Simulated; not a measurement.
Reactions of `[GaH2][GaH2]`.

Gas-phase electronic energies from the program, PBE0-D4/def2-TZVP geometries. CCSD(T)/CBS is the MP2 limit (def2-TZVPP, def2-QZVPP) plus CCSD(T) − MP2 in def2-TZVPP, frozen cores. This one scheme is used for every species. DFT in def2-TZVPP. B3LYP here is the variant with VWN-RPA as its local correlation; programs differ in this. For Br, Ga outer-core shells are correlated without core-valence functions, which leaves a few kJ/mol of doubt a bond. Scalar relativity is left out up to krypton. Each species was taken in one conformer, which may not be the lowest. Close contacts that the SMILES don't draw, and that count in the energies: H···Ga 2.00 Å in `CB/N=[CH]\[GaH2]`.

```tsv
reaction	CCSD(T)/CBS(def2) (eV)
`[GaH2][GaH2]` + H₂O → `[OH][GaH2]` + `[GaH3]`	?
`[GaH2][GaH2]` + H₂ → `[GaH3]` + `[GaH3]`	?
`[GaH2][GaH2]` + `C[SiH]1CN1` → `C[Si@H]1N[C@@H]1[GaH2]` + `[GaH3]`	0.37
`[GaH2][GaH2]` + HBr → `[GaH2][Br]` + `[GaH3]`	-1.02
`[GaH2][GaH2]` + `OCC(F)(F)F` → `FC(F)(F)C[O][GaH2]` + `[GaH3]`	-0.34
`[GaH2][GaH2]` + `BN` → `B[NH][GaH2]` + `[GaH3]`	-0.02
`[GaH2][GaH2]` + `C=NBC` → `CB/N=[CH]\[GaH2]` + `[GaH3]`	1.01
```

(1) Fill in the missing values. (An estimate is asked.)

Largest T1 diagnostic: 0.015, for `[OH][GaH2]`.

Answers

(1) The program gave: `[GaH2][GaH2]` + H₂O → `[OH][GaH2]` + `[GaH3]`: -0.26 eV; `[GaH2][GaH2]` + H₂ → `[GaH3]` + `[GaH3]`: +0.29 eV.

Wall times of runs on species here (2 to 13 atoms): PBE0-D4/def2-TZVPP single point (15 runs), 0.05 to 4.5 s each on 2 to 4 threads, plus one NVIDIA H100 GPU for one of the runs; PBE0-D4/def2-TZVP vibrational analysis (14 runs), 0.15 s to 4.6 min each on 2 to 4 threads. They ran on various AMD EPYC, Arm Neoverse and Intel Xeon processors (where recorded). Some hosts and some GPUs were shared, and the program was a development build.
